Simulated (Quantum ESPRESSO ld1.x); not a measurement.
Values are calculated unless marked as measured or tabulated.
Ac I, 89 electrons, occupied as [Rn] 6d1 7s2. Level of theory: Dirac Kohn-Sham, LDA (Slater exchange, VWN5 correlation), spin-unpolarised, spherical densities, point nucleus; open shells fill j = l - 1/2 first (ld1.x of Quantum ESPRESSO 7.5). Some entries of the table are withheld. Estimate them.

orbital,occ.,eigenvalue (hartree),<r^2> (bohr^2),<1/r> (bohr^-1)
1s1/2,2,-3925.2232,0.0002871,116.0
2s1/2,2,-723.8818,0.004255,29.09
2p1/2,2,-697.3090,0.002952,29.00
2p3/2,4,-577.9453,0.004122,21.93
3s1/2,2,-180.4482,0.02753,10.61
3p1/2,2,-168.3855,0.02481,10.51
3p3/2,4,-141.1334,0.03100,8.645
3d3/2,4,-121.7812,0.02336,8.550
3d5/2,6,-116.1577,0.02501,8.162
4s1/2,2,-44.7861,0.1289,4.540
4p1/2,2,-39.4159,0.1291,4.429
4p3/2,4,-32.4252,0.1578,3.782
4d3/2,4,-23.7985,0.1589,3.600
4d5/2,6,-22.5030,0.1682,3.463
4f5/2,6,-11.1861,0.1666,3.180
4f7/2,8,-10.8597,0.1715,3.129
5s1/2,2,-9.6093,(1),1.987
5p1/2,2,-7.5846,0.6277,1.873
5p3/2,4,-6.0056,0.7705,1.635
5d3/2,4,(2),1.017,1.403
5d5/2,6,(3),1.082,1.353
6s1/2,2,-1.4864,2.864,0.8273
6p1/2,2,-0.9243,3.677,0.7254
6p3/2,4,-0.6750,4.749,0.6283
7s1/2,2,-0.1483,21.08,0.2906
6d3/2,1,-0.0931,14.16,0.3760
6d5/2,0,-0.0792,15.95,0.3543

Answer. 
(1) 5s1/2 <r^2> (bohr^2): 0.5708
(2) 5d3/2 eigenvalue (hartree): -3.0604
(3) 5d5/2 eigenvalue (hartree): -2.8325

Cost: the calculation behind this took 0.91 s (wall time) on one thread (processor not recorded).
